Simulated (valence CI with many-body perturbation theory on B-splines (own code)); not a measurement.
# E1 line list for Ra75+

Method: relativistic CI+MBPT: three valence electrons over a frozen Dirac-Fock core [Ne], radial functions for each j: 11 s, 11 p, 9 d, 7 f, 5 g, 2 h, 1 i, with the one-electron correlation potential Σ1 (screened to all orders), the two-electron term Σ2, the three-electron term Σ3, Breit, model QED; selected single and double excitations, second order for the rest (own B-spline code, finite nucleus).

No measured spectrum was set against this ion. As an estimate, large intervals hold to a few tenths of a per cent, small ones and those within an open d or f shell to about a per cent.

Lines 201 to 250 of 258 in falling wavelength, among levels below 2732.8 eV, chosen from the strongest by gf and those to the six lowest levels. Wavelengths and rates use the calculated energies. Electric multipoles are in the length gauge, E1 and E2 with the static RPA response of the core. Weak lines are less certain than strong ones. Lines between different terms over intervals too small for the method are left out, as are lines whose strength nearly cancels. The highest levels of a list are the least certain.

Levels are named by their leading jj configuration (3d3/2^4 stands for four electrons in 3d with j = 3/2), which in mixed levels can hold well under half, so a name can repeat and another be missing. Letters in brackets count levels of one name in rising energy.

| λ vac (nm) | Upper | Lower | A (s⁻¹) | log gf | Branch % |
| --- | --- | --- | --- | --- | --- |
| 1.042 | (3s 3p3/2 3d3/2) J=5/2 [b] | (3s 3p1/2 3p3/2) J=3/2 [a] | 8.86e+10 | -2.06 | 0.3 |
| 1.034 | (3s 3p3/2 3d3/2) J=1/2 [c] | (3s 3p1/2 3p3/2) J=3/2 [a] | 1.57e+10 | -3.30 | 0.1 |
| 0.9777 | (3s 3p3/2 3d5/2) J=5/2 [a] | (3s 3p1/2 3p3/2) J=3/2 [b] | 9.51e+10 | -2.09 | 3.7 |
| 0.9662 | (3s 3p3/2 3d5/2) J=3/2 [a] | (3s 3p1/2 3p3/2) J=3/2 [b] | 1.81e+11 | -1.99 | 8.1 |
| 0.9605 | (3s 3p3/2 3d5/2) J=5/2 [a] | (3s 3p1/2 3p3/2) J=5/2 | 2.23e+11 | -1.73 | 8.6 |
| 0.9535 | (3s 3p3/2 3d5/2) J=7/2 [a] | (3s 3p1/2 3p3/2) J=5/2 | 1.65e+11 | -1.74 | 12.7 |
| 0.9494 | (3s 3p3/2 3d5/2) J=3/2 [a] | (3s 3p1/2 3p3/2) J=5/2 | 1.88e+09 | -3.99 | 0.1 |
| 0.9474 | (3s 3p1/2 3d5/2) J=3/2 | (3s 3p1/2^2) J=1/2 | 6.14e+11 | -1.48 | 43.8 |
| 0.9444 | (3s 3p3/2 3d5/2) J=1/2 | (3s 3p1/2 3p3/2) J=3/2 [b] | 1.84e+11 | -2.31 | 11.7 |
| 0.9434 | (3s 3p3/2 3d5/2) J=5/2 [a] | (3s 3p1/2 3p3/2) J=3/2 [a] | 3.26e+09 | -3.58 | 0.1 |
| 0.9350 | (3s 3p3/2 3d5/2) J=7/2 [b] | (3s 3p1/2 3p3/2) J=5/2 | 1.18e+11 | -1.91 | 1.0 |
| 0.9340 | (3s 3p3/2 3d5/2) J=3/2 [b] | (3s 3p1/2 3p3/2) J=3/2 [b] | 1.76e+08 | -5.04 | 0.0 |
| 0.9327 | (3s 3p3/2 3d5/2) J=3/2 [a] | (3s 3p1/2 3p3/2) J=3/2 [a] | 9.20e+10 | -2.32 | 4.1 |
| 0.9325 | (3s 3p3/2 3d5/2) J=5/2 [b] | (3s 3p1/2 3p3/2) J=3/2 [b] | 1.27e+11 | -2.00 | 1.0 |
| 0.9183 | (3s 3p3/2 3d5/2) J=3/2 [b] | (3s 3p1/2 3p3/2) J=5/2 | 1.02e+11 | -2.29 | 0.8 |
| 0.9168 | (3s 3p3/2 3d5/2) J=5/2 [b] | (3s 3p1/2 3p3/2) J=5/2 | 4.85e+10 | -2.44 | 0.4 |
| 0.9124 | (3s 3p3/2 3d5/2) J=1/2 | (3s 3p1/2 3p3/2) J=3/2 [a] | 6.17e+08 | -4.81 | 0.0 |
| 0.9027 | (3s 3p3/2 3d5/2) J=3/2 [b] | (3s 3p1/2 3p3/2) J=3/2 [a] | 3.65e+09 | -3.75 | 0.0 |
| 0.9012 | (3s 3p3/2 3d5/2) J=5/2 [b] | (3s 3p1/2 3p3/2) J=3/2 [a] | 3.27e+10 | -2.62 | 0.3 |
| 0.8118 | (3p1/2 3p3/2 3d3/2) J=5/2 [a] | (3s^2 3p3/2) J=3/2 | 8.16e+08 | -4.32 | 0.0 |
| 0.7952 | (3p1/2 3d3/2^2) J=5/2 | (3s 3p1/2 3p3/2) J=3/2 [b] | 5.23e+09 | -3.53 | 0.2 |
| 0.7937 | (3p1/2^2 3d3/2) J=3/2 | (3s^2 3p1/2) J=1/2 | 1.75e+09 | -4.18 | 0.8 |
| 0.7874 | (3p1/2 3p3/2 3d3/2) J=3/2 [b] | (3s^2 3p3/2) J=3/2 | 2.23e+08 | -5.08 | 0.0 |
| 0.7864 | (3p1/2 3p3/2 3d3/2) J=5/2 [b] | (3s^2 3p3/2) J=3/2 | 3.49e+09 | -3.71 | 0.0 |
| 0.7840 | (3p1/2 3p3/2 3d3/2) J=1/2 [b] | (3s^2 3p3/2) J=3/2 | 1.71e+08 | -5.50 | 0.0 |
| 0.7837 | (3p1/2 3d3/2^2) J=5/2 | (3s 3p1/2 3p3/2) J=5/2 | 1.13e+09 | -4.20 | 0.0 |
| 0.7727 | (3s 3d3/2^2) J=3/2 | (3s^2 3p3/2) J=3/2 | 4.07e+08 | -4.84 | 0.0 |
| 0.7723 | (3p1/2 3d3/2^2) J=5/2 | (3s 3p1/2 3p3/2) J=3/2 [a] | 5.25e+08 | -4.55 | 0.0 |
| 0.7678 | (3p1/2 3d3/2^2) J=3/2 | (3s 3p1/2 3p3/2) J=3/2 [b] | 1.89e+09 | -4.17 | 0.0 |
| 0.7639 | (3s 3d3/2^2) J=5/2 | (3s^2 3p3/2) J=3/2 | 4.83e+09 | -3.60 | 0.0 |
| 0.7571 | (3p1/2 3d3/2^2) J=3/2 | (3s 3p1/2 3p3/2) J=5/2 | 1.12e+08 | -5.42 | 0.0 |
| 0.7465 | (3p1/2 3d3/2^2) J=3/2 | (3s 3p1/2 3p3/2) J=3/2 [a] | 3.19e+08 | -4.97 | 0.0 |
| 0.7145 | (3p1/2 3p3/2 3d5/2) J=3/2 [a] | (3s^2 3p3/2) J=3/2 | 4.86e+07 | -5.83 | 0.0 |
| 0.7010 | (3p1/2 3p3/2 3d5/2) J=1/2 | (3s^2 3p3/2) J=3/2 | 1.01e+08 | -5.83 | 0.0 |
| 0.6966 | (3s 3d3/2 3d5/2) J=5/2 [a] | (3s^2 3p3/2) J=3/2 | 2.44e+08 | -4.97 | 0.0 |
| 0.6847 | (3s 3d3/2 3d5/2) J=5/2 [b] | (3s^2 3p3/2) J=3/2 | 7.06e+08 | -4.53 | 0.0 |
| 0.6815 | (3s 3d3/2 3d5/2) J=3/2 [b] | (3s^2 3p3/2) J=3/2 | 1.27e+09 | -4.45 | 0.0 |
| 0.6774 | (3s 3d3/2 3d5/2) J=1/2 | (3s^2 3p3/2) J=3/2 | 4.49e+09 | -4.21 | 0.0 |
| 0.6485 | (3p1/2 3p3/2^2) J=3/2 | (3s 3p1/2^2) J=1/2 | 1.24e+09 | -4.51 | 0.0 |
| 0.6420 | (3s 3p3/2 3d3/2) J=1/2 [a] | (3s 3p1/2^2) J=1/2 | 5.40e+09 | -4.18 | 0.1 |
| 0.6411 | (3s 3p3/2^2) J=1/2 | (3s^2 3p1/2) J=1/2 | 1.37e+10 | -3.77 | 0.1 |
| 0.6408 | (3s 3p3/2 3d3/2) J=3/2 [a] | (3s 3p1/2^2) J=1/2 | 2.75e+09 | -4.17 | 0.0 |
| 0.6396 | (3s 3p3/2 3d3/2) J=1/2 [b] | (3s 3p1/2^2) J=1/2 | 9.14e+09 | -3.95 | 0.1 |
| 0.6381 | (3s 3p3/2^2) J=3/2 | (3s^2 3p1/2) J=1/2 | 5.50e+09 | -3.87 | 0.0 |
| 0.6258 | (3s 3p3/2 3d3/2) J=3/2 [b] | (3s 3p1/2^2) J=1/2 | 1.05e+09 | -4.61 | 0.0 |
| 0.5811 | (3s 3p3/2 3d5/2) J=3/2 [a] | (3s 3p1/2^2) J=1/2 | 1.44e+09 | -4.53 | 0.1 |
| 0.5731 | (3s 3p3/2 3d5/2) J=1/2 | (3s 3p1/2^2) J=1/2 | 5.66e+09 | -4.25 | 0.4 |
| 0.5693 | (3s 3p3/2 3d5/2) J=3/2 [b] | (3s 3p1/2^2) J=1/2 | 2.61e+09 | -4.29 | 0.0 |
| 0.5205 | (3p1/2 3p3/2 3d3/2) J=3/2 [a] | (3s^2 3p1/2) J=1/2 | 8.05e+08 | -4.88 | 0.0 |
| 0.5197 | (3p1/2 3p3/2 3d3/2) J=1/2 [a] | (3s^2 3p1/2) J=1/2 | 4.24e+08 | -5.46 | 0.0 |

Question: How does gf follow from A for the line at 0.7465 nm?

Answer: gf = 1.4992 × (2J+1)_upper × A / σ², with σ = 13396618 cm⁻¹ and 2J+1 = 4: gf = 1.07e-05.

The run behind this needed 92 s on one thread of Arm Neoverse V1. The host was shared, so the time is rough.
